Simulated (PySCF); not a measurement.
# Bh¹⁰²⁺ (bohrium, charge +102) across methods

[He] 2s2 2p1, 2P determinant. Calculation: PySCF 2.14, in an even-tempered Gaussian basis (17 s from 100 bohr⁻², ratio 2.2; 14 p from 130 bohr⁻², ratio 2.2; 5 d from 490 bohr⁻², ratio 2.4; 5 f from 730 bohr⁻², ratio 2.4; 4 g from 1100 bohr⁻², ratio 2.4); scalar relativity by spin-free X2C-1e.

| method | E (hartree) | mean ε 2s α (eV) | mean ε 2s β (eV) | mean ε 2p α (eV) | Σ⟨r²⟩ (bohr²) | ⟨S²⟩ |
| --- | --- | --- | --- | --- | --- | --- |
| PBE | -18952.51 | -47171.6 | -47112.5 | -40082.3 | 0.006767 | 0.750 |
| PBE0 | -18950.60 | -47237.5 | -47166.1 | -40148.3 | 0.006767 | 0.750 |
| LDA | -18931.47 | -47133.9 | -47071.4 | -40056.7 | 0.006775 | 0.750 |
| r2SCANh | -18948.91 | -47215.9 | -47145.3 | -40135.9 | 0.006767 | 0.750 |
| UHF | -18944.77165 | -47434.0 | -47325.2 | -40345.3 | 0.006767 | 0.750 |
| r2SCAN | -18949.35 | -47191.6 | -47125.2 | -40112.6 | 0.006767 | 0.750 |

(1) Estimate the same row for TPSSh.

Spin-orbit coupling, absent here, splits the open shell strongly.

## Answers

(1) E (hartree) = -18950.78; mean ε 2s α (eV) = -47207.2; mean ε 2s β (eV) = -47140.3; mean ε 2p α (eV) = -40125.7; Σ⟨r²⟩ (bohr²) = 0.006766; ⟨S²⟩ = 0.750.
